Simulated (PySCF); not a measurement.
B(Br)(vinyl)(NH2) (C₂H₅BBrN), SMILES C=CB(N)Br. Atoms are numbered in the order given.

```xyz
10

B     -0.5233     0.2349    -0.3237
Br     0.9936     0.0427     0.8784
C     -0.5693    -0.6369    -1.6148
C     -1.7098    -1.0597    -2.1765
H      0.3772    -0.9649    -2.0607
H     -1.7245    -1.6979    -3.0662
H     -2.6897    -0.8028    -1.7570
N     -1.5193     1.1389     0.0282
H     -1.5053     1.6715     0.8876
H     -2.3063     1.3322    -0.5778
```

Geometry: PBE0-D3(BJ)/def2-SVP. This is a generated structure with no PubChem entry under its InChIKey; it may be hypothetical. One conformer was computed; it need not be the lowest.

Two levels are set side by side: PBE/pcSseg-1 (PySCF) and PBE0/pcSseg-1 (PySCF). GIAO shifts against BF3 (¹¹B), NH3 (¹⁵N), TMS (¹H), TMS (¹³C) at the same level; non-relativistic, no solvent, atoms listed together averaged. Without spin–orbit terms, shifts of atoms bonded to Cl or Br come out too high at both levels. Differences are taken from unrounded values.

```
quantity                PBE0    PBE  PBE minus PBE0
---------------------  -----  -----  --------------
δ(¹¹B) of B1 (ppm)      27.4   26.6            -0.9
δ(¹³C) of C3 (ppm)     149.0  148.6            -0.4
δ(¹³C) of C4 (ppm)     139.5  136.0            -3.5
δ(¹H) of H5 (ppm)       6.73   6.72            0.00
δ(¹H) of H6, H7 (ppm)   6.27   6.17           -0.10
δ(¹⁵N) of N8 (ppm)     107.2  112.4             5.3
```

Rough cost on one machine, each run with all the roots and properties that it gave: PBE0 against PBE within a factor of 2.
